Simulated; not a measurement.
Molecule: F3, net charge -1, singlet state. It need not be the lowest isomer of its formula. 
Structure (B3LYP-D3(BJ)/def2-TZVP minimum search):
```xyz
3

F      0.0000     0.0000    -1.7282
F      0.0000     0.0000     0.0000
F      0.0000     0.0000     1.7282
```
Charge -1, spin multiplicity 1.

Basis-set convergence of Hartree-Fock and MP2 correlation energies (hartree) with the program. Correlated levels leave the core frozen unless marked. Spin-orbit coupling is left out. No relativistic terms.

The Hartree-Fock reference is unstable (checked in the largest basis), which strains HF and MP2. The T1 diagnostic of CCSD in the largest basis is 0.030, which is high, so the coupled-cluster rows are less sure than usual.

```tsv
basis	functions	E(HF)	E(corr, MP2)
aug-cc-pVDZ	69	-298.11555	-0.72056
aug-cc-pVTZ	138	(withheld)	(withheld)
```

### Question
Fill in the missing entries.

### Answer

- aug-cc-pVTZ, E(HF): -298.18731
- aug-cc-pVTZ, E(corr, MP2): -0.88634
